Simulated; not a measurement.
A made-up structure of CHCl2Si (charge -1), closed shell:

```xyz
5
angstrom
Si -0.0993 1.5930 0.4286
C 0.1995 -0.3553 0.2393
Cl 1.1522 -1.3981 1.6352
Cl -0.3257 -1.5817 -1.2267
H -0.9267 1.7421 -1.0764
```

It is relaxed with PBE-D4/def2-SVPD and then PBE0-D4/def2-TZVPD. Atoms count as bonded within 1.22 times the sum of their covalent radii (H–H: 0.88 Å). The end point is not checked to be a true minimum.

Q: Does its bonding change? (Judge from chemistry; the calculation decides.)

A: Computed: No: no bond forms or breaks.

Where it ends: The first stage lowers the energy by 0.85 eV in 5 steps. It ends as CHCl₂Si ([SiH][C]([Cl])[Cl]), total charge -1:
Si1  (-0.089, 1.422, 0.383)
C2  (0.178, -0.317, 0.214)
Cl3  (1.029, -1.248, 1.460)
Cl4  (-0.291, -1.412, -1.095)
H5  (-0.827, 1.555, -0.961)
(Å)

Labels in which every atom is bracketed show which atoms are joined, not bond orders.

For scale, one of the runs: PBE0-D4/def2-TZVPD relaxation, 181 basis functions, launched by `dft run in.yaml --threads 2 --pin off --events-out ev --progress --plain --max-ram 4352MiB`. Hardware: 2 CPU threads of an Arm Neoverse V1, shared host. Wall time about 29 s.
